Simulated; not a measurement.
Input (CCSD(T)/aug-cc-pV(D+d)Z):
A basis named .json is the Basis Set Exchange file of that set.

Input:
```yaml
crystal:
  periodic: [false, false, false]
  atoms:
    - {symbol: B, position_ang: [-1.16156737, 0.43630842, 0.02571076]}
    - {symbol: Cl, position_ang: [0.46529914, -0.11147966, -0.00413971]}
    - {symbol: H, position_ang: [-2.10224853, -0.28638796, -0.05817867]}
basis:
  gaussian:
    orbitals: aug-cc-pV_D+d_Z.json
total_charge: 1
magnetization: {spin_polarized: false}
correlation: {method: ccsd_t, electrons: outside_noble_gas}
```

Output:

```
Functional definition: HF
integrals: 0.03 GiB planned
613 factors; integrals over basis functions are off by at most 9.1e-4 eV
mean field: 0.11 GiB planned
mean field evaluation 1: about -13179.6587 eV, gradient 2.5e1 eV
mean field evaluation 2: about -13179.6594 eV, gradient 2.5e1 eV
mean field evaluation 4: about -13181.8187 eV, gradient 2.3e0 eV
mean field evaluation 8: about -13181.8471 eV, gradient 6.3e-4 eV
mean field evaluation 16: about -13181.8462 eV, gradient 2.0e-1 eV
mean field -13181.84705568 eV, -484.4239443194 hartree, gradient 1.4e-6 eV, S^2 0.000000; 0 other end points of the search recorded, 0 dependent functions left out
6 core orbitals not correlated
reference -13181.84705568 eV, -484.4239443194 hartree; 5, 5 occupied and 53, 53 virtual orbitals, 613 factors
second order -5.83755053 eV of doubles, -0.00000000 eV of singles
coupled cluster: 0.12 GiB planned
cycle   1  -6.21517417 eV  change   -3.8e-1 eV  update   8.9e-2
cycle   2  -6.42085141 eV  change   -2.1e-1 eV  update   3.0e-2
cycle   3  -6.50228027 eV  change   -8.1e-2 eV  update   2.3e-2
cycle   4  -6.49658253 eV  change    5.7e-3 eV  update   7.3e-3
cycle   5  -6.49474464 eV  change    1.8e-3 eV  update   2.6e-3
cycle   6  -6.49518181 eV  change   -4.4e-4 eV  update   1.0e-3
cycle   7  -6.49532976 eV  change   -1.5e-4 eV  update   4.3e-4
cycle   8  -6.49540594 eV  change   -7.6e-5 eV  update   1.3e-4
cycle   9  -6.49539278 eV  change    1.3e-5 eV  update   5.1e-5
cycle  10  -6.49539156 eV  change    1.2e-6 eV  update   1.7e-5
cycle  11  -6.49539851 eV  change   -7.0e-6 eV  update   5.8e-6
perturbative correction -0.27935024 eV, -0.0102659321 hartree
Total energy: -13188.62180444 eV, -484.6729117441 hartree
```

This state (charge 1, singlet) is run at the relaxed geometry of the species with charge 0 and multiplicity 2.
